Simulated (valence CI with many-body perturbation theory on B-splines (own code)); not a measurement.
# Fl IX: calculated level list

Method: valence CI with perturbative core correlation (CI+MBPT): six valence electrons over a frozen Dirac-Fock core [Rn] 5f14, a basis of 7 s, 7 p, 8 d, 6 f, 4 g, 1 h functions for each j, with the one-electron correlation potential Σ1, the two-electron term Σ2, the three-electron term Σ3, Breit, model QED; selected CI, second order for the rest, scaled by the run's own slope (own B-spline code, finite nucleus).

No measured levels were compared; by estimate terms of the open shell hold to 2 to 4 % of their energy, and close levels can change places; different configurations can be misplaced against each other by 1,000 to 8,000 cm⁻¹. Among the levels kept, up to 820 cm⁻¹ of a level comes from second order outside the variational space, and about a tenth of that is noise between levels of different J, which matters for small intervals. Only levels of the ground parity were solved; by the run's estimate the other parity begins above the list, which can be wrong where configurations are misplaced. The start configuration was taken from a lighter ion of the sequence.

Levels 1 to 27 of 27, with energies above the lowest level, (6d3/2^4 6d5/2^2) J=4. "Leading %" is the weight of the configuration and term that name the level; weights of strongly mixed levels are sums over their largest components and can fall short. In the jj column 3d3/2^4 stands for four electrons in 3d with j = 3/2. Lifetimes count E1, E2, E3, M1 and M2 decay at the calculated energies, and are blank where another channel may lead or the interval is too uncertain; long ones can be off by a factor of two.

```csv
No.,Configuration,Term,J,E (eV),Leading %,Lifetime,g,Leading jj
1,6d6,5D,4,0.000,39,,1.287,6d3/2^4 6d5/2^2 (92 %)
2,6d6,3P,2,0.821,39,1850 s,1.302,6d3/2^4 6d5/2^2 (92 %)
3,6d6,3P,0,2.583,46,11.1 s,,6d3/2^4 6d5/2^2 (80 %)
4,6d6,5D,3,4.263,68,904 μs,1.393,6d3/2^3 6d5/2^3 (92 %)
5,6d6,5D,4,4.713,40,834 μs,1.169,6d3/2^3 6d5/2^3 (91 %)
6,6d6,5D,1,4.783,52,832 μs,1.309,6d3/2^3 6d5/2^3 (93 %)
7,6d6,3G,5,5.766,60,3.45 ms,1.135,6d3/2^3 6d5/2^3 (98 %)
8,6d6,3H,6,5.986,68,4.26 s,1.115,6d3/2^3 6d5/2^3 (98 %)
9,6d6,3G,3,6.367,28,1.39 ms,1.051,6d3/2^3 6d5/2^3 (92 %)
10,6d6,3F,2,6.402,51,1.14 ms,0.945,6d3/2^3 6d5/2^3 (91 %)
11,6d6,3P,0,7.412,72,7.64 ms,,6d3/2^3 6d5/2^3 (78 %)
12,6d6,3D,2,7.649,34,2.91 ms,1.151,6d3/2^3 6d5/2^3 (77 %)
13,6d6,3P,1,7.709,51,1.56 ms,1.116,6d3/2^3 6d5/2^3 (88 %)
14,6d6,1G,4,8.102,36,10.3 ms,1.050,6d3/2^3 6d5/2^3 (89 %)
15,6d6,3F,3,8.257,51,2.03 ms,1.083,6d3/2^3 6d5/2^3 (93 %)
16,6d6,5D,2,9.632,50,320 μs,1.445,6d3/2^2 6d5/2^4 (88 %)
17,6d6,5D,0,9.771,58,301 μs,,6d3/2^2 6d5/2^4 (90 %)
18,6d5 7s,5P,3,10.239,30,1.45 ms,1.586,6d3/2^4 6d5/2 7s (67 %)
19,6d6,3H,4,10.542,41,372 μs,1.097,6d3/2^2 6d5/2^4 (94 %)
20,6d6,3D,3,10.714,26,457 μs,1.223,6d3/2^2 6d5/2^4 (80 %)
21,6d6,3H,5,11.073,60,720 μs,1.098,6d3/2^2 6d5/2^4 (97 %)
22,6d6,3F,3,11.420,41,664 μs,0.976,6d3/2^2 6d5/2^4 (92 %)
23,6d6,1I,6,11.731,68,1.03 ms,1.051,6d3/2^2 6d5/2^4 (97 %)
24,6d6,3P,1,11.750,50,519 μs,1.075,6d3/2^2 6d5/2^4 (86 %)
25,6d5 7s,3F,2,12.019,16,470 μs,1.073,6d3/2^4 6d5/2 7s (69 %)
26,6d6,1G,4,12.133,51,756 μs,1.052,6d3/2^2 6d5/2^4 (88 %)
27,6d6,3P,2,12.403,28,621 μs,1.065,6d3/2^2 6d5/2^4 (68 %)
```

The ionisation energy to 6d5 4P_5/2 of the next ion comes out as 121.45 eV. All 27 levels together are meant to be complete up to 12.833 eV.

Run time: the calculation behind this needed 38 min (wall time) on one thread of Intel Xeon at 2.3 GHz. The host was shared with other jobs, which can slow a run.
